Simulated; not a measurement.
Consider the formal exchange of groups at the Al–Si bond: `O[SiH]([AlH2])S` + `CNC(C)=S` → `CC(=S)[NH][AlH2]` + `C[SiH](O)S`.

Program: an electronic-structure code. Geometries: PBE0-D4/def2-TZVP. ΔE: electronic, gas phase. CBS: MP2 limit from def2 TZ/QZ plus the TZ coupled-cluster correction, frozen cores. DFT in def2-TZVPP. Each species was taken in one conformer, which may not be the lowest. Close contacts that the SMILES don't draw, and that count in the energies: S···Al 2.49 Å in `O[SiH]([AlH2])S`.

`O[SiH]([AlH2])S`:

Z-matrix (Å, degrees):
```
Si
Al 1 2.399
S 1 2.325 2 63.7
O 1 1.648 2 129.3 3 95.1
H 1 1.485 2 125.5 3 -82.3
H 2 1.583 1 117.6 3 96.5
H 2 1.588 1 115.8 3 -92.7
H 3 1.345 1 93.3 2 86.5
H 4 0.959 1 116.0 2 19.1
```

`CNC(C)=S`:

Cartesian coordinates in Å:
```
C 0.514 0.260 1.403
N -0.370 0.842 0.425
C -0.648 0.352 -0.790
C 0.068 -0.909 -1.164
S -1.711 1.104 -1.801
H 0.583 0.937 2.254
H 0.148 -0.705 1.766
H 1.522 0.119 1.004
H -0.867 1.686 0.663
H -0.251 -1.231 -2.151
H -0.138 -1.705 -0.440
H 1.151 -0.751 -1.171
```

`CC(=S)[NH][AlH2]`:

```xyz
11

C     0.496   -1.355    0.290
C    -0.791   -0.736   -0.165
S    -2.124   -1.640   -0.481
N    -0.783    0.617   -0.301
Al    0.488    1.881   -0.043
H     1.300   -1.136   -0.419
H     0.802   -0.943    1.257
H     0.385   -2.431    0.380
H    -1.695    0.934   -0.613
H    -0.005    3.348   -0.346
H     1.927    1.461    0.442
```

`C[SiH](O)S`:

```xyz
10

C    -0.766    0.562    1.001
Si   -0.015   -0.556   -0.271
O     1.475   -0.952    0.305
S     0.090    0.337   -2.214
H    -1.782    0.841    0.714
H    -0.801    0.059    1.970
H    -0.175    1.473    1.111
H    -0.844   -1.763   -0.527
H     2.057   -1.427   -0.292
H     0.761    1.425   -1.797
```

**Question.** Is it downhill or uphill in electronic energy at CCSD(T)/CBS, and by how much? (An estimate is asked.)

**Answer.** Computed: Downhill: ΔE = -171.8 kJ/mol.

**Question.** What do these levels give: B2PLYP, HF/def2-TZVPP, SCS-MP2/def2-TZVPP, HF/CBS(def2), MP2/CBS(def2), CCSD/CBS(def2)? (Best estimate.)

**Answer.** The calculation gave: B2PLYP -173.0, HF/def2-TZVPP -193.4, SCS-MP2/def2-TZVPP -180.3, HF/CBS(def2) -195.0, MP2/CBS(def2) -181.6, CCSD/CBS(def2) -176.6 kJ/mol.

Largest T1 diagnostic among the species: 0.017.

In def2-TZVPP, CCSD(T) changes the Hartree–Fock value by +22.6 kJ/mol (the triples alone add +4.8 kJ/mol) and MP2 changes it by +12.8 kJ/mol. From PBE to PBE0 (25 % exact exchange), in def2-TZVPP and without D4, ΔE moves by −10.3 kJ/mol.

Wall-clock times of runs on species here (9 to 12 atoms): PBE0-D4/def2-TZVPP single point (4 runs), 3.3 to 3.8 s each on 2 to 4 threads; PBE0-D4/def2-TZVP relaxation (4 runs), 23 to 51 s each on 2 to 4 threads; CCSD(T)/def2-TZVPP single point (4 runs), 77 s to 3.3 min each on 2 to 4 threads; PBE0-D4/def2-TZVP vibrational analysis (2 runs), 2.3 to 2.5 min each on 2 threads. They ran on Arm Neoverse V1 or Arm Neoverse V2. The hosts were shared with other jobs. The program was a development build.
